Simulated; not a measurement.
Fr74+, 13 electrons, occupied as [Ne] 3s2 3p1.

Method: scalar-relativistic Kohn-Sham, PBEsol, spin-polarised, spherical densities, finite nucleus; open shells are filled with parallel spins first (spin-orbit coupling, left out, can overturn this in heavy ions); Fermi nuclear charge, rms radius 5.6951 fm; computed with a radial shooting solver on a logarithmic mesh with Libxc functionals.

Energy parts (hartree):
total: -17023.7198
kinetic: 20457.3562
electron-nucleus: -38556.2496
Hartree: 1255.1243
exchange-correlation: -179.9506

Orbitals (lengths in bohr, moments of r in powers of bohr; <r^-3> diverges for s and p1/2):
\begin{tabular}{lrrrrr}
orbital & occ. & eigenvalue (hartree) & <r^4> & <r^-3> & <1/r> \\ \hline
1s up & 1 & -3977.010 & 2.618e-07 & - & 111.3 \\
1s down & 1 & -3976.824 & 2.618e-07 & - & 111.3 \\
2s up & 1 & -924.1349 & 0.00003481 & - & 26.53 \\
2s down & 1 & -923.9854 & 0.00003478 & - & 26.53 \\
2p up & 3 & -820.6136 & 0.00002946 & 38630 & 22.77 \\
2p down & 3 & -820.4151 & 0.00002943 & 38630 & 22.78 \\
3s up & 1 & -376.4418 & 0.0009363 & - & 10.65 \\
3s down & 1 & -375.7288 & 0.0009379 & - & 10.65 \\
3p up & 1 & -346.3842 & 0.0009839 & 11130 & 9.580 \\
3p down & 0 & -345.6800 & 0.0009859 & 11130 & 9.579 \\
\end{tabular}

The highest occupied level is 3p up at -9425.6 eV. Spin moment in Bohr magnetons: 1. The density falls to 0.001 e/bohr^3 at r = 0.45 bohr.

The run behind this took 0.11 s (wall time) on one thread (processor not recorded).
